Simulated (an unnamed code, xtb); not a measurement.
One start relaxed at several levels (xtb for GFN2-xTB, else the unnamed code in def2-TZVP; the unnamed code runs restricted): C5H6Si (intended: SMILES [SiH]1=CC=CC=C1), flat, all ring bonds of one length.

```xyz
12

Si    -0.0795     1.1082    -1.0172
C      1.2263     0.3126    -0.8466
C      1.3075    -0.8191     0.1922
C      0.0829    -1.1555     1.0607
C     -1.2229    -0.3600     0.8901
C     -1.3041     0.7717    -0.1487
H     -0.1571     2.1896    -2.0098
H      2.0875     0.5492    -1.4573
H      2.2263    -1.3789     0.3122
H      0.1400    -1.9520     1.7918
H     -2.0846    -0.5967     1.5012
H     -2.2223     1.3311    -0.2686
```
Charge 0, spin multiplicity 1.

Bonds are judged by distance (1.2 times the sum of covalent radii, 1.32 for bridging hydrogen, 1.5 where pieces are held stiffly; atoms across a flat four-ring of two O, N, S or halogen bridges, and doubly bridged s-block atoms, are not joined).

```tsv
level	first stationary point	lowering from it (kcal/mol)	final structure	point group	C–C bonds (Å)	C–Si bonds (Å)	C–H bonds (Å)	lowest mode (cm⁻¹)	rough cost (core-s, shared machine)
GFN2-xTB	minimum	0.0	same bonds	C2v	1.383 to 1.391	1.802	1.081 to 1.085	210	-
PBE-D3(BJ)	minimum	0.0	same bonds	C2v	1.401 to 1.403	1.774	1.091 to 1.095	265	200
```
